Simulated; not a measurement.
Reaction (redistribution): `CBC[SiH2]S` + `C#CC[SiH3]` → `C#C[SiH2]S` + `CBCC[SiH3]`

Computed with an electronic-structure code on PBE0-D4/def2-TZVP structures; ΔE is electronic, products minus reactants. CCSD(T)/CBS is the MP2 limit (def2-TZVPP, def2-QZVPP) plus CCSD(T) − MP2 in def2-TZVPP, frozen cores. Functionals use def2-TZVPP. Each species was taken in one conformer, which may not be the lowest.

| level | ΔE (kJ/mol) |
| --- | --- |
| revPBE-D4 | 25.5 |
| PBE-QIDH | 23.4 |
| r2SCANh | 24.6 |
| CAM-B3LYP | 20.3 |
| RPA@PBE/def2-TZVPP | 12.6 |
| MP2/def2-SVP | 22.2 |
| CCSD/def2-SVP | 20.3 |
| HF/def2-QZVPP | 12.8 |

(1) What does CCSD(T)/CBS give? (An estimate is asked.)

Largest T1 diagnostic among the species: 0.012.

## Answers

(1) Computed: +16.7 kJ/mol. The listed levels differ from it by 8.8, 6.7, 7.9, 3.6, -4.1, 5.5, 3.6, -3.9 kJ/mol.

The D4 term adds +4.3 kJ/mol with B3LYP and +2.5 kJ/mol with PBE0; it sums over pairs of atoms, weighted by their polarisabilities, and B3LYP, whose exchange is more repulsive, gets the larger term. At CCSD(T), def2-SVP lies +3.6 kJ/mol from the extrapolated value and def2-TZVPP +0.1 kJ/mol.

CCSD(T)/CBS has its own doubt, a few kJ/mol and more with outer-core shells, so smaller differences from it don't rank the levels.

B3LYP here is the variant with VWN-RPA as its local correlation; programs differ in this.

Wall times of runs on species here (8 to 16 atoms): revPBE-D4/def2-TZVPP single point (4 runs), 1.6 to 3.2 s each; PBE0-D4/def2-TZVPP single point (4 runs), 2.2 to 5.5 s each; MP2/def2-QZVPP single point (4 runs), 16 to 43 s each; CCSD(T)/def2-TZVPP single point (4 runs), 52 s to 17 min each. They ran on 2 to 4 threads of various AMD EPYC, Arm Neoverse and Intel Xeon processors. The hosts were shared with other jobs. The program was a development build.
